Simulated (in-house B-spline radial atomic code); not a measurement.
# Neutral californium: [Rn] (5f5/2)6 (5f7/2)4 7s2

All numbers are computed (Dirac-Hartree-Fock, average of the jj configuration; Fermi nucleus of rms radius 5.84348 fm) with a radial B-spline atomic code at the basis-set limit, not measured.

Effective charges: Z_r = [3n² - l(l+1)]/(2<r>) from the radius, Z_e = n√(-2ε) from the energy, and Slater's rules. Values are occupation-weighted means over j. An effective charge above Z reflects the relativistic contraction of the inner shells.

```json
{"shell": "1s", "electrons": "2", "ε (eV)": "-135970", "<r> (bohr)": "0.0124", "Z_r": "120.96", "Z_e": "99.97", "Slater": "97.70"}
{"shell": "2s", "electrons": "2", "ε (eV)": "-26226", "<r> (bohr)": "0.05115", "Z_r": "117.31", "Z_e": "87.81", "Slater": "93.85"}
{"shell": "2p", "electrons": "6", "ε (eV)": "-21807", "<r> (bohr)": "0.04843", "Z_r": "103.25", "Z_e": "80.07", "Slater": "93.85"}
{"shell": "3s", "electrons": "2", "ε (eV)": "-6842.3", "<r> (bohr)": "0.1335", "Z_r": "101.13", "Z_e": "67.28", "Slater": "86.75"}
{"shell": "3p", "electrons": "6", "ε (eV)": "-5598.8", "<r> (bohr)": "0.1382", "Z_r": "90.48", "Z_e": "60.86", "Slater": "86.75"}
{"shell": "3d", "electrons": "10", "ε (eV)": "-4398.5", "<r> (bohr)": "0.1279", "Z_r": "82.07", "Z_e": "53.94", "Slater": "76.85"}
{"shell": "4s", "electrons": "2", "ε (eV)": "-1853.6", "<r> (bohr)": "0.2885", "Z_r": "83.18", "Z_e": "46.69", "Slater": "70.25"}
{"shell": "4p", "electrons": "6", "ε (eV)": "-1436.4", "<r> (bohr)": "0.3105", "Z_r": "74.08", "Z_e": "41.10", "Slater": "70.25"}
{"shell": "4d", "electrons": "10", "ε (eV)": "-984.85", "<r> (bohr)": "0.3238", "Z_r": "64.85", "Z_e": "34.03", "Slater": "58.85"}
{"shell": "4f", "electrons": "14", "ε (eV)": "-553.03", "<r> (bohr)": "0.3155", "Z_r": "57.05", "Z_e": "25.50", "Slater": "47.45"}
{"shell": "5s", "electrons": "2", "ε (eV)": "-437.9", "<r> (bohr)": "0.5942", "Z_r": "63.11", "Z_e": "28.37", "Slater": "40.35"}
{"shell": "5p", "electrons": "6", "ε (eV)": "-301.05", "<r> (bohr)": "0.6656", "Z_r": "54.83", "Z_e": "23.52", "Slater": "40.35"}
{"shell": "5d", "electrons": "10", "ε (eV)": "-145.32", "<r> (bohr)": "0.7795", "Z_r": "44.26", "Z_e": "16.34", "Slater": "26.85"}
{"shell": "6s", "electrons": "2", "ε (eV)": "-67.331", "<r> (bohr)": "1.327", "Z_r": "40.69", "Z_e": "13.35", "Slater": "11.75"}
{"shell": "6p", "electrons": "6", "ε (eV)": "-32.028", "<r> (bohr)": "1.657", "Z_r": "31.98", "Z_e": "9.21", "Slater": "11.75"}
{"shell": "5f", "electrons": "10", "ε (eV)": "-11.242", "<r> (bohr)": "1.169", "Z_r": "26.94", "Z_e": "4.54", "Slater": "16.85"}
{"shell": "7s", "electrons": "2", "ε (eV)": "-5.4082", "<r> (bohr)": "4.239", "Z_r": "17.34", "Z_e": "4.41", "Slater": "2.85"}
```

The least bound orbital is 7s1/2 at -5.408 eV, and it is also the most diffuse (<r> = 4.239 bohr). The part-filled 5f shell lies below the filled 7s shell in orbital energy.

For the 1s electron the small component carries 14.8 % of the norm, the zero-frequency Breit interaction raises the level by 639.2 eV, self-energy by 455.3 eV, and vacuum polarisation lowers it by 125.2 eV.

The density falls to 0.001 bohr⁻³ at 5.194 bohr; Σ<r²> = 95.482 bohr² gives, by the non-relativistic formula and without the paramagnetism of open shells, a Langevin diamagnetic susceptibility of -75.62×10⁻⁶ cm³/mol.

The run behind this needed 2 s (wall time) on one thread (processor not recorded).
